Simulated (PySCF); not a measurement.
Bonds (- single, = double, # triple, : aromatic): C1#C2, C2-Si3, Si3-C4, Si3-C5, C5-C6, C6-N7, C6-C8, C8-Si3. C1 carries H9; C4 carries H10, H11, H12; C5 carries H13, H14; C6 carries H15; N7 carries H16, H17; C8 carries H18, H19. Stereochemistry as in C#C[Si@]1(C)C[C@@H](N)C1. H14, H18 are cis to N7 on the ring; H13, H19 are trans to N7 on the ring.

One conformer, averaged over atoms made equivalent by symmetry, fast rotation or ring inversion, relativity neglected, gas phase. σ from GIAO-PBE0/pcSseg-1; GFN2-xTB geometry; PySCF.

Task: List the cross peaks expected in HSQC, COSY and HMBC spectra.

Result: 

HSQC (one-bond C–H):
```tsv
δH	δC
4.07 (H15)	46.9 (C6)
2.02 (H9)	103.6 (C1)
1.81 (H13/H19)	28.6 (C5/C8)
1.26 (H14/H18)	28.6 (C5/C8)
0.45 (H10/H11/H12)	1.7 (C4)
```

COSY cross peaks (H two or three bonds apart, from the bond graph; peaks can be absent where the dihedral angle is near 90°):
```tsv
δH	δH
4.07 (H15)	1.81 (H13/H19)
4.07 (H15)	1.26 (H14/H18)
1.81 (H13/H19)	1.26 (H14/H18)
```

HMBC (two and three bonds, from the bond graph):
```tsv
δH	δC
4.07 (H15)	28.6 (C5/C8)
2.02 (H9)	92.5 (C2)
1.81 (H13/H19)	92.5 (C2), 46.9 (C6), 28.6 (C5/C8), 1.7 (C4)
1.26 (H14/H18)	92.5 (C2), 46.9 (C6), 28.6 (C5/C8), 1.7 (C4)
0.45 (H10/H11/H12)	92.5 (C2), 28.6 (C5/C8)
```

Referencing at the same level of theory: 1H and 13C vs TMS.

Exchangeable OH/NH protons stand at their gas-phase positions; hydrogen bonding in a real sample shifts them, mostly to higher δ. Shifts are as computed. Against solution values, carbons near 30 ppm lie about +3 ppm off and those near 130 ppm about +5 ppm. Of 1211 compounds with measured shifts, 218 miss one by over three times the rms of a fit or turn the order of signals round; such compounds aren't used in these exercises.

Run time: the PBE0/pcSseg-1 NMR shielding run behind this (19 atoms in its input) took 1.8 min of wall time on one thread of Intel Xeon at 2.5 GHz, with a peak memory of 0.8 GiB. The host was shared with other jobs.
